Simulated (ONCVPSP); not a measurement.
## PBEsol ONCV dataset for Tm, scalar-relativistic all-electron reference.

ONCVPSP 4.0.1 input, shortened (lines: element, Z, core and valence counts, functional; n l f; lmax; l rc ep ncon nbas qcut; lloc lpopt rc5 dvloc0; l nproj debl; icmod fcfact rcfact), PBEsol, scalar-relativistic:

```
  Tm 69.00   10    4  -116133      upf
    1    0    2.00
    2    0    2.00
    2    1    6.00
    3    0    2.00
    3    1    6.00
    3    2   10.00
    4    0    2.00
    4    1    6.00
    4    2   10.00
    4    3   12.00
    5    0    2.00
    5    1    6.00
    5    2    1.00
    6    0    2.00
    2
    0    2.10    0.00    5    8    6.60
    1    2.05    0.00    5    8    7.20
    2    2.35    0.00    4    7    3.60
    4    5    1.70    0.00
    0    2    2.20
    1    1    1.10
    2    2    3.10
    3    4.75    1.70
```

(1) Estimate the cutoffs (Ha) at which the residual kinetic energy of the hardest occupied pseudo-wave falls to 1 and 0.1 mHa per electron.

(2) What does a ghost test show?

Results:

(1) 18 Ha and 29 Ha.

(2) No bound ghost flagged; GHOST(+) flagged for s at 247.0 eV.

Its largest configuration-test error is -26 meV (5s2 5p6 5d1 6s0). 1 of 4 tests not solved or not reliable.

Run time: the ONCVPSP run behind this took 8.3 s on one thread (processor not recorded).
